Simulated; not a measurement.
(1) Predict a relaxed structure of Au(CO)(CN) (AuC₂NO), charge 0, singlet, at PBE-D4/def2-SVP.

Answers

(1) 
Cartesian coordinates in Å:
```
Au -0.005 0.008 -0.022
C -0.383 0.666 -1.808
O -0.606 1.055 -2.862
C 0.382 -0.665 1.804
N 0.612 -1.064 2.888
```
Point group C∞v (tolerance 0.1 Å). The metal has 2 neighbours: C 1.94 Å, C 1.98 Å. This is one stationary point.

In the def2 sets Au takes a core potential; there is no spin–orbit coupling.

The PBE-D4/def2-SVP relaxation behind this (5 atoms in its input) needed 4.7 s on 4 threads of AMD EPYC 7B13. The host was shared, so the time is rough. The program was a development build.
